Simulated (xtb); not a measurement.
xtb input (GFN2-xTB):

```bash
xtb mol.xyz --gfn 2 --sp --chrg 1 --uhf 1
```
mol.xyz:
```
2

In    -0.00000000    -0.00000000    -1.45691039
I      0.00000000     0.00000000     1.34695489
```

End of the output:

```
         :::::::::::::::::::::::::::::::::::::::::::::::::::::
         ::                     SUMMARY                     ::
         :::::::::::::::::::::::::::::::::::::::::::::::::::::
         :: total energy              -4.625026375298 Eh    ::
         :: gradient norm              0.026985433150 Eh/a0 ::
         :: HOMO-LUMO gap              6.437829428323 eV    ::
         ::.................................................::
         :: SCC energy                -4.628009183438 Eh    ::
         :: -> isotropic ES            0.114231736354 Eh    ::
         :: -> anisotropic ES          0.002274809866 Eh    ::
         :: -> anisotropic XC         -0.000257494771 Eh    ::
         :: -> dispersion             -0.001026771991 Eh    ::
         :: repulsion energy           0.002982808140 Eh    ::
         :: add. restraining           0.000000000000 Eh    ::
         :: total charge               1.000000000042 e     ::
         :::::::::::::::::::::::::::::::::::::::::::::::::::::

           -------------------------------------------------
          |                Property Printout                |
           -------------------------------------------------

    * Orbital Energies and Occupations

         #    Occupation            Energy/Eh            Energy/eV
      -------------------------------------------------------------
         1        2.0000           -0.9759162             -26.5560
         2        2.0000           -0.7820992             -21.2820
         3        1.8609           -0.6570741             -17.8799
         4        1.8609           -0.6570741             -17.8799
         5        1.2783           -0.6544373             -17.8081 (HOMO)
         6                         -0.4178515             -11.3703 (LUMO)
         7                         -0.4178515             -11.3703
         8                         -0.3501497              -9.5281
         9                         -0.2779466              -7.5633
        10                         -0.2779466              -7.5633
        11                         -0.2480564              -6.7500
        12                         -0.2480564              -6.7500
        13                         -0.2247954              -6.1170
Note: The following floating-point exceptions are signalling: IEEE_DENORMAL
normal termination of xtb
        14                         -0.2247954              -6.1170
        15                         -0.1771467              -4.8204
        16                         -0.1205486              -3.2803
       ...                                ...                  ...
        18                          0.6686614              18.1952
      -------------------------------------------------------------
                  HL-Gap            0.2365859 Eh            6.4378 eV
             Fermi-level           -0.5957436 Eh          -16.2110 eV

     #   Z          covCN         q      C6AA      α(0)
     1  49 In       0.839     0.761   487.351    57.926
     2  53 I        0.839     0.239   354.652    32.510

 Mol. C6AA /au·bohr⁶  :       1621.228091
 Mol. C8AA /au·bohr⁸  :     195455.336136
 Mol. α(0) /au        :         90.436125

Wiberg/Mayer (AO) data.
largest (>0.10) Wiberg bond orders for each atom

 ---------------------------------------------------------------------------
     #   Z sym  total        # sym  WBO       # sym  WBO       # sym  WBO
 ---------------------------------------------------------------------------
     1  49 In   0.658 --     2 I    0.658
     2  53 I    0.658 --     1 In   0.658
 ---------------------------------------------------------------------------

Topologies differ in total number of bonds
Writing topology from bond orders to xtbtopo.mol

molecular dipole:
                 x           y           z       tot (Debye)
 q only:        0.000       0.000      -1.485
   full:        0.000       0.000      -2.247       5.711
molecular quadrupole (traceless):
                xx          xy          yy          xz          yz          zz
 q only:       -3.658       0.000      -3.658       0.000       0.000       7.316
  q+dip:       -2.825       0.000      -2.825       0.000       0.000       5.651
   full:       -2.237       0.000      -2.237      -0.000      -0.000       4.474

           -------------------------------------------------
          | TOTAL ENERGY               -4.625026375298 Eh   |
          | GRADIENT NORM               0.026985433150 Eh/α |
          | HOMO-LUMO GAP               6.437829428323 eV   |
           -------------------------------------------------

------------------------------------------------------------------------
------------------------------------------------------------------------
 total:
 SCF:
```
